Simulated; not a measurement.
Harmonic frequencies (cm⁻¹) at PBE0-D4/def2-TZVP from the program: 28, 36, 95, 160, 208, 500, 534, 636, 648, 706, 737, 770, 848, 872, 874, 877, 937, 979, 1031, 1275, 1444, 1449, 2154, 2156, 2180, 2184, 2189, 3050, 3135, 3141.

Each molecule was computed in one conformer, which needn't be the lowest.

Question: Which molecule is it?
A. `CO[SiH2][GeH3]`
B. `O[SiH2][CH2][GeH3]`
C. `C[SiH2][O][GeH3]`
D. `C[SiH2][GeH2][OH]`

Answer: C.

Wall times of runs on species here: PBE0-D4/def2-TZVP vibrational analysis (4 runs), 2.5 to 5.6 min each. They ran on 4 threads of various Arm Neoverse and Intel Xeon processors (where recorded). Some shared hosts; development build.
